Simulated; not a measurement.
Molecular dynamics of Cl2H2OSn

Input:

```yaml
crystal:
  periodic: [false, false, false]
  atoms:
    - { symbol: Sn, position_ang: [0.090268, -0.026542, 0.047262] }
    - { symbol: Cl, position_ang: [0.080263, 0.09074, 2.382063] }
    - { symbol: H, position_ang: [1.658272, 0.0301, -0.596591] }
    - { symbol: Cl, position_ang: [-1.236519, 1.747947, -0.698149] }
    - { symbol: O, position_ang: [-0.748267, -1.715429, -0.497656] }
    - { symbol: H, position_ang: [-1.639318, -1.824616, -0.141829] }
basis:
  gaussian: { orbitals: def2-SVP }
hamiltonian:
  xc: pbe0
md:
  timestep: 0.25
  n_steps: 100
  ensemble: nve
  temperature: 300.0
  initial_velocities: maxwell_boltzmann
  seed: 897898
  masses: [{ species: H, mass: 2.014 }]
```

Command:

```bash
$ dft run input.yaml --threads 1 --pin off --max-ram 2048MiB --backend cpu --events-out ev --progress --plain --runs-dir out
```

It starts from a relaxed structure.

Output, in part (one step line in 2, the closing report, with atoms numbered from 0):

```
md step     0: t =     0.00 fs  T =   300.0 K  F+E_penalty+E_count = -32939.07429936 eV  E_kin = 0.155112 eV  conserved = -32938.91918737 eV  (26 SCF iters)
md step     2: t =     0.50 fs  T =   297.7 K  F+E_penalty+E_count = -32939.07313387 eV  E_kin = 0.153949 eV  conserved = -32938.91918534 eV  (23 SCF iters)
md step     4: t =     1.00 fs  T =   291.5 K  F+E_penalty+E_count = -32939.06988594 eV  E_kin = 0.150709 eV  conserved = -32938.91917675 eV  (23 SCF iters)
md step     6: t =     1.50 fs  T =   282.3 K  F+E_penalty+E_count = -32939.06512134 eV  E_kin = 0.145957 eV  conserved = -32938.91916404 eV  (23 SCF iters)
md step     8: t =     2.00 fs  T =   271.7 K  F+E_penalty+E_count = -32939.05965185 eV  E_kin = 0.140501 eV  conserved = -32938.91915070 eV  (24 SCF iters)
md step    10: t =     2.50 fs  T =   261.5 K  F+E_penalty+E_count = -32939.05433434 eV  E_kin = 0.135195 eV  conserved = -32938.91913963 eV  (24 SCF iters)
md step    12: t =     3.00 fs  T =   252.9 K  F+E_penalty+E_count = -32939.04988256 eV  E_kin = 0.130750 eV  conserved = -32938.91913298 eV  (25 SCF iters)
md step    14: t =     3.50 fs  T =   246.8 K  F+E_penalty+E_count = -32939.04672367 eV  E_kin = 0.127592 eV  conserved = -32938.91913200 eV  (24 SCF iters)
md step    16: t =     4.00 fs  T =   243.3 K  F+E_penalty+E_count = -32939.04491839 eV  E_kin = 0.125782 eV  conserved = -32938.91913680 eV  (23 SCF iters)
md step    18: t =     4.50 fs  T =   241.8 K  F+E_penalty+E_count = -32939.04415332 eV  E_kin = 0.125007 eV  conserved = -32938.91914639 eV  (24 SCF iters)
md step    20: t =     5.00 fs  T =   241.1 K  F+E_penalty+E_count = -32939.04380704 eV  E_kin = 0.124648 eV  conserved = -32938.91915869 eV  (24 SCF iters)
md step    22: t =     5.50 fs  T =   239.7 K  F+E_penalty+E_count = -32939.04308466 eV  E_kin = 0.123914 eV  conserved = -32938.91917078 eV  (24 SCF iters)
md step    24: t =     6.00 fs  T =   236.0 K  F+E_penalty+E_count = -32939.04120557 eV  E_kin = 0.122026 eV  conserved = -32938.91917933 eV  (24 SCF iters)
md step    26: t =     6.50 fs  T =   229.1 K  F+E_penalty+E_count = -32939.03761313 eV  E_kin = 0.118432 eV  conserved = -32938.91918148 eV  (24 SCF iters)
md step    28: t =     7.00 fs  T =   218.5 K  F+E_penalty+E_count = -32939.03215681 eV  E_kin = 0.112981 eV  conserved = -32938.91917563 eV  (24 SCF iters)
md step    30: t =     7.50 fs  T =   205.1 K  F+E_penalty+E_count = -32939.02518606 eV  E_kin = 0.106024 eV  conserved = -32938.91916248 eV  (23 SCF iters)
md step    32: t =     8.00 fs  T =   190.2 K  F+E_penalty+E_count = -32939.01750179 eV  E_kin = 0.098356 eV  conserved = -32938.91914533 eV  (23 SCF iters)
md step    34: t =     8.50 fs  T =   176.0 K  F+E_penalty+E_count = -32939.01015010 eV  E_kin = 0.091021 eV  conserved = -32938.91912935 eV  (23 SCF iters)
md step    36: t =     9.00 fs  T =   164.4 K  F+E_penalty+E_count = -32939.00410562 eV  E_kin = 0.084986 eV  conserved = -32938.91911977 eV  (23 SCF iters)
md step    38: t =     9.50 fs  T =   156.3 K  F+E_penalty+E_count = -32938.99995304 eV  E_kin = 0.080833 eV  conserved = -32938.91911974 eV  (24 SCF iters)
md step    40: t =    10.00 fs  T =   152.0 K  F+E_penalty+E_count = -32938.99769503 eV  E_kin = 0.078566 eV  conserved = -32938.91912897 eV  (24 SCF iters)
md step    42: t =    10.50 fs  T =   150.1 K  F+E_penalty+E_count = -32938.99676965 eV  E_kin = 0.077626 eV  conserved = -32938.91914383 eV  (24 SCF iters)
md step    44: t =    11.00 fs  T =   149.1 K  F+E_penalty+E_count = -32938.99626901 eV  E_kin = 0.077110 eV  conserved = -32938.91915899 eV  (27 SCF iters)
md step    46: t =    11.50 fs  T =   147.2 K  F+E_penalty+E_count = -32938.99526395 eV  E_kin = 0.076094 eV  conserved = -32938.91916954 eV  (24 SCF iters)
md step    48: t =    12.00 fs  T =   143.0 K  F+E_penalty+E_count = -32938.99310565 eV  E_kin = 0.073933 eV  conserved = -32938.91917265 eV  (25 SCF iters)
md step    50: t =    12.50 fs  T =   136.2 K  F+E_penalty+E_count = -32938.98960438 eV  E_kin = 0.070436 eV  conserved = -32938.91916806 eV  (25 SCF iters)
md step    52: t =    13.00 fs  T =   127.4 K  F+E_penalty+E_count = -32938.98504968 eV  E_kin = 0.065892 eV  conserved = -32938.91915769 eV  (25 SCF iters)
md step    54: t =    13.50 fs  T =   117.9 K  F+E_penalty+E_count = -32938.98009607 eV  E_kin = 0.060951 eV  conserved = -32938.91914463 eV  (25 SCF iters)
md step    56: t =    14.00 fs  T =   109.2 K  F+E_penalty+E_count = -32938.97557158 eV  E_kin = 0.056439 eV  conserved = -32938.91913218 eV  (24 SCF iters)
md step    58: t =    14.50 fs  T =   102.8 K  F+E_penalty+E_count = -32938.97226908 eV  E_kin = 0.053146 eV  conserved = -32938.91912311 eV  (24 SCF iters)
md step    60: t =    15.00 fs  T =    99.9 K  F+E_penalty+E_count = -32938.97076742 eV  E_kin = 0.051648 eV  conserved = -32938.91911930 eV  (24 SCF iters)
md step    62: t =    15.50 fs  T =   100.9 K  F+E_penalty+E_count = -32938.97131073 eV  E_kin = 0.052189 eV  conserved = -32938.91912156 eV  (23 SCF iters)
md step    64: t =    16.00 fs  T =   105.7 K  F+E_penalty+E_count = -32938.97375961 eV  E_kin = 0.054630 eV  conserved = -32938.91912930 eV  (24 SCF iters)
md step    66: t =    16.50 fs  T =   113.1 K  F+E_penalty+E_count = -32938.97761942 eV  E_kin = 0.058478 eV  conserved = -32938.91914104 eV  (24 SCF iters)
md step    68: t =    17.00 fs  T =   121.8 K  F+E_penalty+E_count = -32938.98214141 eV  E_kin = 0.062987 eV  conserved = -32938.91915422 eV  (22 SCF iters)
md step    70: t =    17.50 fs  T =   130.2 K  F+E_penalty+E_count = -32938.98648635 eV  E_kin = 0.067321 eV  conserved = -32938.91916567 eV  (22 SCF iters)
md step    72: t =    18.00 fs  T =   136.8 K  F+E_penalty+E_count = -32938.98992590 eV  E_kin = 0.070754 eV  conserved = -32938.91917222 eV  (22 SCF iters)
md step    74: t =    18.50 fs  T =   140.9 K  F+E_penalty+E_count = -32938.99204063 eV  E_kin = 0.072869 eV  conserved = -32938.91917160 eV  (22 SCF iters)
md step    76: t =    19.00 fs  T =   142.5 K  F+E_penalty+E_count = -32938.99285799 eV  E_kin = 0.073695 eV  conserved = -32938.91916343 eV  (22 SCF iters)
md step    78: t =    19.50 fs  T =   142.6 K  F+E_penalty+E_count = -32938.99287228 eV  E_kin = 0.073722 eV  conserved = -32938.91914979 eV  (22 SCF iters)
md step    80: t =    20.00 fs  T =   142.7 K  F+E_penalty+E_count = -32938.99291183 eV  E_kin = 0.073777 eV  conserved = -32938.91913506 eV  (22 SCF iters)
md step    82: t =    20.50 fs  T =   144.6 K  F+E_penalty+E_count = -32938.99387180 eV  E_kin = 0.074747 eV  conserved = -32938.91912444 eV  (21 SCF iters)
md step    84: t =    21.00 fs  T =   149.5 K  F+E_penalty+E_count = -32938.99639486 eV  E_kin = 0.077273 eV  conserved = -32938.91912210 eV  (21 SCF iters)
md step    86: t =    21.50 fs  T =   157.6 K  F+E_penalty+E_count = -32939.00062202 eV  E_kin = 0.081493 eV  conserved = -32938.91912924 eV  (21 SCF iters)
md step    88: t =    22.00 fs  T =   168.2 K  F+E_penalty+E_count = -32939.00612006 eV  E_kin = 0.086976 eV  conserved = -32938.91914361 eV  (22 SCF iters)
md step    90: t =    22.50 fs  T =   179.6 K  F+E_penalty+E_count = -32939.01201837 eV  E_kin = 0.092858 eV  conserved = -32938.91916047 eV  (22 SCF iters)
md step    92: t =    23.00 fs  T =   189.8 K  F+E_penalty+E_count = -32939.01729566 eV  E_kin = 0.098121 eV  conserved = -32938.91917460 eV  (22 SCF iters)
md step    94: t =    23.50 fs  T =   197.1 K  F+E_penalty+E_count = -32939.02109845 eV  E_kin = 0.101916 eV  conserved = -32938.91918222 eV  (22 SCF iters)
md step    96: t =    24.00 fs  T =   200.7 K  F+E_penalty+E_count = -32939.02297622 eV  E_kin = 0.103794 eV  conserved = -32938.91918193 eV  (22 SCF iters)
md step    98: t =    24.50 fs  T =   200.7 K  F+E_penalty+E_count = -32939.02296995 eV  E_kin = 0.103795 eV  conserved = -32938.91917473 eV  (22 SCF iters)
md step   100: t =    25.00 fs  T =   198.0 K  F+E_penalty+E_count = -32939.02155392 eV  E_kin = 0.102391 eV  conserved = -32938.91916320 eV  (25 SCF iters)
Total energy: -32939.02158069 eV, -1210.4867162198 hartree
Atom 0 at     0.081794    -0.015566     0.036912 Å, force     0.122933    -0.286074     0.689487 eV/Å
Atom 1 at     0.084282     0.059741     2.421705 Å, force    -0.000539    -0.033548    -0.632190 eV/Å
Atom 2 at     1.635308     0.184869    -0.617845 Å, force     0.013264    -0.150954     0.032517 eV/Å
Atom 3 at    -1.210623     1.741612    -0.721013 Å, force    -0.312633     0.327630    -0.094807 eV/Å
Atom 4 at    -0.779030    -1.703182    -0.494991 Å, force    -0.326341    -0.255699     0.491865 eV/Å
Atom 5 at    -1.399094    -2.066497     0.173013 Å, force     0.503317     0.398644    -0.486872 eV/Å
Dipole moment:     0.196908    -0.192865    -0.057422 e Å
```

All steps were run. The conserved energy stayed within 0.012 meV per atom of its start (net change 0.004 meV per atom), so the integration is sound. A run of 0.025 ps of so small a system gives no equilibrium averages.

The same pairs are bonded in the first frame and the last. Pairs count as bonded within 1.25 times the sum of covalent radii (0.12 Å more for H–H).

Last frame:

```xyz
6
Properties=species:S:1:pos:R:3
Sn 0.082 -0.016 0.037
Cl 0.084 0.060 2.422
H 1.635 0.185 -0.618
Cl -1.211 1.742 -0.721
O -0.779 -1.703 -0.495
H -1.399 -2.067 0.173
```

The run took 3.7 min on 1 thread of Intel(R) Xeon(R) 6975P-C (Granite Rapids), on a shared host, peak memory 0.2 GiB.
